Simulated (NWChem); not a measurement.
|  | SMILES | formula | geometry optimised at |
|---|---|---|---|
| A | CC1(Cl)CC1 | C4H7Cl | PBE0/def2-SVP |
| B | [NH]=[W]([F])([OH])=[S] | WNH2SOF | PBE0/def2-SVP |
| C | [SH][Pb][Cl] | PbHSCl, singlet | PBE-D3(BJ)/def2-SVP |
| D | [SH][GaH2] | GaH3S | PBE0/def2-SVP |

Q: Rank by dipole moment, lowest first, as NWChem gives it at M05-2X/def2-SVP; def2 core potentials past Kr. Flexible species stand in one conformer each, which need not be the lowest.

A: D (1.22 D), A (1.85 D), B (3.67 D), C (5.03 D)
